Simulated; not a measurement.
All-electron atom: Ts I in [Rn] 5f14 6d10 7s2 7p3 6f2 (a chosen configuration; the ground configuration is not known).

All-electron calculation, Dirac Kohn-Sham, LDA (Slater exchange, Perdew-Wang correlation), spin-unpolarised, spherical densities, finite nucleus; open shells fill j = l - 1/2 first; Fermi nuclear charge, rms radius 6.13 fm (estimated from 0.836 A^(1/3) + 0.57 fm). Program: a radial shooting solver on a logarithmic mesh with Libxc functionals.

Energy parts (hartree):
total: -53499.8284
kinetic: 80706.8841
electron-nucleus: -152139.1763
Hartree: 18676.7115
exchange-correlation: -744.2478

Orbitals (lengths in bohr, moments of r in powers of bohr; r(90%) holds 90 % of the orbital's charge):
orbital,occ.,eigenvalue (hartree),<r^4>,r(90%),small-component weight
1s1/2,2,-7939.862,4.676e-08,0.0173,2.31e-01
2s1/2,2,-1650.711,5.399e-06,0.0600,5.77e-02
2p1/2,2,-1617.780,2.689e-06,0.0499,5.89e-02
2p3/2,4,-1102.920,9.596e-06,0.0692,4.26e-02
3s1/2,2,-447.5304,0.0001976,0.147,2.03e-02
3p1/2,2,-429.5265,0.0001554,0.139,2.06e-02
3p3/2,4,-304.0590,0.0003870,0.174,1.57e-02
3d3/2,4,-273.9168,0.0002302,0.154,1.56e-02
3d5/2,6,-253.7918,0.0002868,0.162,1.47e-02
4s1/2,2,-131.2705,0.003693,0.304,8.02e-03
4p1/2,2,-122.0180,0.003481,0.300,8.00e-03
4p3/2,4,-85.72398,0.007571,0.364,6.12e-03
4d3/2,4,-70.91357,0.007040,0.359,5.89e-03
4d5/2,6,-65.36625,0.008407,0.375,5.53e-03
4f5/2,6,-45.98934,0.006622,0.355,5.17e-03
4f7/2,8,-44.33283,0.007187,0.362,5.02e-03
5s1/2,2,-36.15338,0.05155,0.584,3.14e-03
5p1/2,2,-31.84444,0.05480,0.594,3.04e-03
5p3/2,4,-21.06199,0.1169,0.717,2.27e-03
5d3/2,4,-14.68394,0.1477,0.763,2.02e-03
5d5/2,6,-13.21303,0.1772,0.798,1.87e-03
5f5/2,6,-5.57345,0.3150,0.924,1.45e-03
5f7/2,8,-5.23658,0.3460,0.945,1.39e-03
6s1/2,2,-7.80880,0.7931,1.15,1.01e-03
6p1/2,2,-6.13403,0.9898,1.22,9.15e-04
6p3/2,4,-3.61019,2.417,1.53,6.10e-04
6d3/2,4,-1.59125,5.705,1.90,4.15e-04
6d5/2,6,-1.35894,7.433,2.03,3.66e-04
6f5/2,2,-0.02017,22170,15.3,6.62e-06
6f7/2,0,-0.01973,23470,15.5,5.84e-06
7s1/2,2,-1.20808,21.44,2.64,2.10e-04
7p1/2,2,-0.77554,38.50,3.07,1.57e-04
7p3/2,1,-0.44530,118.4,4.06,8.76e-05

The highest occupied level is 6f5/2 at -0.549 eV. Summed over all electrons, <r^2> = 291.7 bohr^2, which gives a Langevin (diamagnetic) susceptibility term of -231 x 10^-6 cm^3/mol.

Run time: the calculation behind this took 0.33 s of wall time on one thread of Arm Neoverse N1. The host was shared, so the time is rough.
